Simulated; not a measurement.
Charge is removed step by step from the 3s level of Bk74+, starting from [Ar] 3d5. All-electron calculation, scalar-relativistic Kohn-Sham, PBE, spin-unpolarised, spherical densities, finite nucleus; Fermi nuclear charge, rms radius 5.82 fm (estimated from 0.836 A^(1/3) + 0.57 fm). Program: a radial shooting solver on a logarithmic mesh with Libxc functionals.

removed (e)  E - E(0) (eV)  eigenvalue (eV)  E minus straight line (eV)
0                    0.000         -11697.5                       0.000
0.125               1462.5         -11719.5                      -9.698
0.25                2927.7         -11741.6                     -16.627
0.375               4395.7         -11763.7                     -20.787
0.5                 5866.4         -11785.8                     -22.176
0.625               7340.0         -11807.9                     -20.792
0.75                8816.3         -11830.0                     -16.636
0.875              10295.4         -11852.1                      -9.706
1                  11777.2         -11874.3                       0.000

Removing the whole electron costs 11777.2 eV by Delta-SCF, against 11697.5 eV from minus the eigenvalue at the starting occupation. Slater's transition state (half an electron removed) gives 11785.8 eV. Integrating minus the eigenvalue over the occupation (Janak's theorem) gives 11785.8 eV. In this scalar-relativistic scheme the density is built from large components alone, so the theorem holds only approximately. The mean slope of the eigenvalue, de/dn, is 177 eV per electron.

Cost: 9 timed runs behind this needed 0.07 to 0.08 s of wall time each (median 0.07 s), on one thread (processor not recorded).
